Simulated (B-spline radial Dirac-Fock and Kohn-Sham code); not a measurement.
## What relativity does to the binding energies of Pa⁶²⁺

System: the Pa⁶²⁺ ion, configuration [Ar] 3d10 4s1.

Both columns are ΔSCF binding energies of the configuration average from a radial B-spline solver: non-relativistic Hartree-Fock with a point nucleus, and Dirac-Fock with a finite nucleus and the Coulomb interaction alone, averaged over the two j levels with weights 2j+1.

| shell | Hartree-Fock (eV) | Dirac-Fock (eV) | shift (eV) | shift (%) |
| --- | --- | --- | --- | --- |
| 1s | 102612.6 | 117250.1 | +14637.54 | +14.26 |
| 2s | 20958.5 | 25061.3 | +4102.81 | +19.58 |
| 2p | 20385.2 | 21852.2 | +1466.94 | +7.20 |
| 3p | 7597.9 | 8080.7 | +482.80 | +6.35 |
| 3d | 7119.4 | 7158.4 | +39.00 | +0.55 |
| 4s | 4030.4 | 4461.7 | +431.30 | +10.70 |

Relativity binds 1s, 2s, 2p, 3p, 3d, 4s more strongly, among those listed most of all 2s in relative terms.

Values without a named source are computed, but for edge energies of neutral atoms, which are taken from tables.
